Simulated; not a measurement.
Computed with an electronic-structure code on PBE0-D4/def2-TZVP structures; ΔE is electronic, products minus reactants. CCSD(T)/CBS is the MP2 limit (def2-TZVPP, def2-QZVPP) plus CCSD(T) − MP2 in def2-TZVPP, frozen cores. This one scheme is used for every species. One conformer a species, not always the lowest.

Consider the formal exchange of groups at a C–C bond: `O=C(CC(=O)C(F)(F)F)c1ccccc1` + CH₄ → `CC(=O)CC(=O)c1ccccc1` + `FC(F)F`.

```csv
species,MP2/def2-TZVPP energy (Eh)
`O=C(CC(=O)C(F)(F)F)c1ccccc1`,-833.89410
CH₄,-40.41206
`CC(=O)CC(=O)c1ccccc1`,-536.48316
`FC(F)F`,-337.83249
```

Question: Work out ΔE.

Answer: ΔE = (-536.48316) + (-337.83249) − (-833.89410) − (-40.41206) = -0.00949 Eh = -6.0 kcal/mol. CCSD(T)/CBS gives -5.5 kcal/mol.

Largest T1 diagnostic among the species: 0.014.

In def2-TZVPP, CCSD(T) changes the Hartree–Fock value by +1.7 kcal/mol (the triples alone add +0.2 kcal/mol) and MP2 changes it by +0.8 kcal/mol.

Wall times of runs on species here: CCSD(T)/def2-TZVPP single point (4 runs), 0.55 to 89 s each. They ran on 2 to 11 threads of AMD EPYC 7R13 or Arm Neoverse V2 (where recorded), plus one NVIDIA H100 GPU for 2 of the runs. Some shared hosts and GPUs; development build.
